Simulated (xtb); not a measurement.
Input for xtb:
```
$ xtb mol.xyz --gfn 1 --chrg -2 --uhf 0 --json

# file mol.xyz
18

C      2.91968377     0.09169593     0.07844801
C      1.42264823     0.03015160     0.05995341
C      0.69035620     0.65414483    -1.03610112
C     -0.68919233     0.59633661    -1.04766472
C     -1.42259562    -0.03126967    -0.06062509
C     -2.91978473    -0.08955007    -0.07715889
C     -0.69030277    -0.65528061     1.03541880
C      0.68923555    -0.59725524     1.04711285
H      3.36046027    -0.37049658    -0.81732865
H      3.28828177     1.12815315     0.10699217
H      3.32006758    -0.42760933     0.95232108
H      1.24037784     1.15406800    -1.82650014
H     -1.22498591     1.06829562    -1.87529669
H     -3.29007885    -1.12549698    -0.08139276
H     -3.35991395     0.39442598     0.80770058
H     -3.31926007     0.41044532    -0.96263240
H     -1.24027005    -1.15635911     1.82512375
H      1.22503158    -1.06926625     1.87471358
```

Estimate the partial charges in atom order that xtb with GFN1-xTB returns for this input.

C1 -0.05, C2 -0.23, C3 -0.28, C4 -0.05, C5 -0.23, C6 -0.05, C7 -0.28, C8 -0.05, H9 -0.07, H10 -0.07, H11 -0.06, H12 -0.10, H13 -0.10, H14 -0.07, H15 -0.07, H16 -0.06, H17 -0.10, H18 -0.10

What is the computed total energy (GFN1-xTB)?

-22.395080 Ha

Predict the HOMO-LUMO gap from GFN1-xTB.

0.31 eV

This is the p-xylene dianion in the gas phase, at a fixed geometry. Its highest occupied level lies at about +4.5 eV, so the extra electrons aren't bound and only the small basis holds them on the molecule. Only the closed-shell singlet was run; with so small a gap, a triplet may lie lower.
